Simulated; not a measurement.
Gas-phase electronic energies from the program, PBE0-D4/def2-TZVP geometries. CCSD(T)/CBS is the MP2 limit (def2-TZVPP, def2-QZVPP) plus CCSD(T) − MP2 in def2-TZVPP, frozen cores. Functionals use def2-TZVPP.

Reaction (formal exchange of groups at the Al–H bond): `C#[C][AlH][F]` + `C=C(C)F` → `C#[C][Al]([CH3])[F]` + `C=CF`

```tsv
level	ΔE (eV)
BLYP-D4	-0.26
BHLYP-D4	-0.23
revPBE	-0.28
HF/def2-SVP	-0.14
```

Q: What does CCSD(T)/CBS give? (An estimate is asked.)

A: Computed: -0.26 eV. The listed levels differ from it by 0.00, 0.03, -0.02, 0.12 eV.

Largest T1 diagnostic among the species: 0.013.

From BLYP to BHLYP (50 % exact exchange), in def2-TZVPP and without D4, ΔE moves by +0.05 eV. In def2-TZVPP, CCSD(T) changes the Hartree–Fock value by −0.07 eV (the triples alone add −0.01 eV) and MP2 changes it by −0.07 eV.

CCSD(T)/CBS has its own doubt, a few kJ/mol and more with outer-core shells, so smaller differences from it don't rank the levels.

Wall times of runs on species here (6 to 9 atoms): BLYP-D4/def2-TZVPP single point (4 runs), 0.9 to 2.1 s each; PBE0-D4/def2-TZVP vibrational analysis (4 runs), 30 s to 2.6 min each. They ran on 2 to 4 threads of Arm Neoverse V1 (where recorded). Some hosts were shared with other jobs. The program was a development build.
